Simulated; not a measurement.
Program: an electronic-structure code.

input.yaml

```yaml
crystal:
  periodic: [false, false, false]
  atoms:
    - { symbol: Ta, position_ang: [-0.036246, 0.327958, 0.035937] }
    - { symbol: "N", position_ang: [1.932265, -0.165741, 0.2143] }
    - { symbol: H, position_ang: [2.476709, 0.163529, 1.012302] }
    - { symbol: H, position_ang: [2.52637, -0.226984, -0.613339] }
    - { symbol: F, position_ang: [0.228054, 0.960274, 1.806939] }
    - { symbol: F, position_ang: [0.335269, 0.07916, -1.809695] }
    - { symbol: F, position_ang: [-1.039467, 1.873989, -0.369906] }
    - { symbol: O, position_ang: [-1.040213, -1.208513, 0.380747] }
    - { symbol: H, position_ang: [-0.570392, -2.047204, 0.592642] }
    - { symbol: F, position_ang: [1.150064, -2.701713, 0.789246] }
    - { symbol: H, position_ang: [0.113754, 0.427958, 0.035937] }
basis:
  gaussian: { orbitals: def2-SVP }
hamiltonian:
  xc: b3lyp
  dispersion: d4
neb:
  order_check: false
  images: 7
  f_tol: 0.2
  max_iterations: 8
  final_atoms:
    - { symbol: Ta, position_ang: [0.05637402, -0.60110787, 0.26048675] }
    - { symbol: "N", position_ang: [2.32059555, 0.01782344, 0.17871722] }
    - { symbol: H, position_ang: [2.53794611, 0.74688296, 0.86130478] }
    - { symbol: H, position_ang: [2.58721863, 0.35916046, -0.74707825] }
    - { symbol: F, position_ang: [0.33287431, -0.07016035, 2.07228639] }
    - { symbol: F, position_ang: [0.43877218, -0.94606305, -1.57683965] }
    - { symbol: F, position_ang: [-0.11912559, 1.24450941, -0.18803109] }
    - { symbol: O, position_ang: [-1.73626034, -1.10841501, 0.33146481] }
    - { symbol: H, position_ang: [-2.64758784, -1.40239536, 0.37977074] }
    - { symbol: F, position_ang: [0.89033803, -2.26593168, 0.68394456] }
    - { symbol: H, position_ang: [2.90615293, -0.79330196, 0.39217375] }
  initial_path: idpp
```

Launched with:

```bash
$ dft run input.yaml --threads 4 --pin off --max-ram 5120MiB --backend cpu --events-out ev --progress --plain --runs-dir out
```

Q: What happens when this is run, and what is wrong with the input?

A: The last atom was typed 0.18 Å from the first. The program accepted the input, but its numbers aren't properties of this system. The run was cut off at its time limit.

```
WARN: NEB end point (image 0): max|allowed force component| = 4.803e3 eV/Å (the criterion of neb.relax_end_points is 4.000e-2). That is over neb.f_tol: it is no minimum, so the barrier can be far off. Relax it first
NEB end point (image 8): max|allowed force component| = 2.105e-2 eV/Å (the criterion of neb.relax_end_points is 4.000e-2)
NEB iter   1: max|band force component| = 5.246e2 eV/Å  barrier→ = 0.0000 eV  barrier← = 793.3502 eV  Δτ_max = 0.2000 Å  (1095 SCF iters)
NEB iter   2: max|band force component| = 2.464e2 eV/Å  barrier→ = 0.0000 eV  barrier← = 793.3502 eV  Δτ_max = 0.2000 Å  (402 SCF iters)
NEB iter   3: max|band force component| = 1.112e2 eV/Å  barrier→ = 0.0000 eV  barrier← = 793.3502 eV  Δτ_max = 0.2000 Å  (301 SCF iters)
Error: SIGTERM received: run cancelled behind 473 evaluations of the mean field
```

The B3LYP-D4/def2-SVP path search behind this (11 atoms in its input) was stopped at its time limit after 90 s of wall time on 4 threads of Arm Neoverse V2, with a peak memory of 0.42 GiB. The host was shared with other jobs. The program was a development build.
